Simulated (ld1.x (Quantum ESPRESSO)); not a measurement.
**copper: TM pseudisation with PBEsol, scalar-relativistic reference atom.**

Cu (Z = 29), norm-conserving Troullier–Martins (Kleinman–Bylander form), made with ld1.x (Quantum ESPRESSO) 7.5 (PBEsol, scalar-relativistic). Core [Ne], reference 3s2 3p6 3d10 4s1 4p0. Waves: 3p (bound): rc 0.30 bohr; 3d (bound): rc 0.85 bohr; 3s (bound): rc 0.75 bohr. Local part: the s channel. Core correction: Bessel-smoothed model core, default radius (core density twice the valence density).

Occupied shells without a wave of their own: 4s. They enter only through the test configuration that unscreens the potential, and ld1.x also counts them in the model core charge.

Task: Does the generator finish with these settings?

Result: No. ld1.x (Quantum ESPRESSO) 7.5 stopped with "run_pseudo: Errors in PS-KS equation": the pseudo-atom solver did not find the valence states with the expected number of nodes, which is the usual sign of a ghost state.

Cost: the calculation behind this lasted 0.61 s of wall time on one thread (processor not recorded).
